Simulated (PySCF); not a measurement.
An unknown gives this computed stick spectrum. Computed with TDDFT wB97X-D/def2-SVPD, vertical, gas phase, core orbitals frozen in the response in PySCF 2.14.0, density-fitted response routines. Geometries: PBE0-D3(BJ)/def2-SVP, one conformer each.

| state | λ (nm) | f |
| --- | --- | --- |
| S1 | 212.1 | 0.0065 |
| S2 | 201.6 | 0.0097 |
| S3 | 181.5 | 0.019 |
| S4 | 179.8 | 0.045 |
| S5 | 173.9 | 0.067 |
| S6 | 169.3 | 0.124 |
| S7 | 166.1 | 0.150 |
| S8 | 163.3 | 0.0080 |
| S9 | 160.9 | 0.0055 |
| S10 | 155.0 | 0.037 |

Question: Which structure fits? All have the formula C4H11NSi.
A. `C[Si@H]1CCCN1`
B. `C1CCC1[SiH2]N`
C. `CN[SiH2]C1CC1`
D. `CN[Si@@H]1C[C@H]1C`
E. `C=CCN(C)[SiH3]`

Answer: E. Its S1, at 5.84 eV, is the lowest among the candidates; the nearest of the others has S1 at 6.19 eV. S1 is HOMO→LUMO (92%). Löwdin shares by element: HOMO nitrogen 53%, carbon 15% or more, silicon 8% (atoms not listed hold the other 24%); LUMO carbon 48% or more, silicon 17% (atoms not listed hold the other 35%). At the same level the other candidates give, for their lowest levels:
- `C[Si@H]1CCCN1`: 200 nm (f 0.003); 183 nm (f 0.021); 170 nm (f 0.087); 164 nm (f 0.015); 163 nm (f 0.011); T1 6.02 eV; HOMO -8.30, LUMO 2.30 eV
- `N[SiH2]C1CCC1`: 190 nm (f 0.020); 164 nm (f 0.022); 159 nm (f 0.004); 155 nm (f 0.011); 153 nm (f 0.030); T1 6.27 eV; HOMO -9.14, LUMO 2.06 eV
- `CN[Si@@H]1C[C@H]1C`: 199 nm (f 0.009); 196 nm (f 0.047); 192 nm (f 0.026); 189 nm (f 0.155); 184 nm (f 0.014); T1 5.29 eV; HOMO -8.24, LUMO 2.21 eV
- `CN[SiH2]C1CC1`: 200 nm (f 0.003); 179 nm (f 0.009); 168 nm (f 0.042); 165 nm (f 0.012); 156 nm (f 0.003); T1 6.00 eV; HOMO -8.49, LUMO 2.28 eV

Conformer computed: `[CH2:1]=[CH:2][CH2:3][N:4]([CH3:5])[SiH3:6]`: C1–C2–C3–N4 12°, C2–C3–N4–C5 79°.
Triplets come from the Tamm–Dancoff approximation.

Run times: 5 timed runs behind this (TDDFT wB97X-D/def2-SVPD; inputs of 17 atoms) took 80 s to 2.6 min of wall time each (median 1.9 min), on one thread (processor not recorded).
